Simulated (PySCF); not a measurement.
Precursor series Zr Cl-CH3. Isolated molecules, 0 K electronic values unless said otherwise. One relaxed conformer stands for each flexible species; it need not be the lowest.

The HOMO–LUMO gap from two functionals at the same geometries (BP86-D3(BJ)/def2-SVP), both in PySCF: PBE-D3(BJ)/def2-TZVP and B3LYP-D3(BJ)/def2-TZVP. B3LYP has the VWN-RPA correlation part, as in Gaussian. 

```
species                                      PBE-D3(BJ)/def2-TZVP (eV)
-------------------------------------------  -------------------------
0 of 4 Cl replaced by CH3 ([Zr(Cl)4])                             4.79
2 of 4 Cl replaced by CH3 ([Zr(Cl)2(CH3)2])                       4.00
3 of 4 Cl replaced by CH3 ([Zr(Cl)(CH3)3])                        4.03
4 of 4 Cl replaced by CH3                                         4.32
```

Q: What does B3LYP-D3(BJ)/def2-TZVP give for each?

A: 
- 0 of 4 Cl replaced by CH3 ([Zr(Cl)4]): 6.45
- 2 of 4 Cl replaced by CH3 ([Zr(Cl)2(CH3)2]): 5.79
- 3 of 4 Cl replaced by CH3 ([Zr(Cl)(CH3)3]): 5.83
- 4 of 4 Cl replaced by CH3: 6.16
Over these rows, drawn at random from the members with no instability flagged (it was tested for open shells, ions and some series alone), PBE minus B3LYP-D3(BJ): mean -1.77 eV, from -1.83 eV to -1.66 eV.
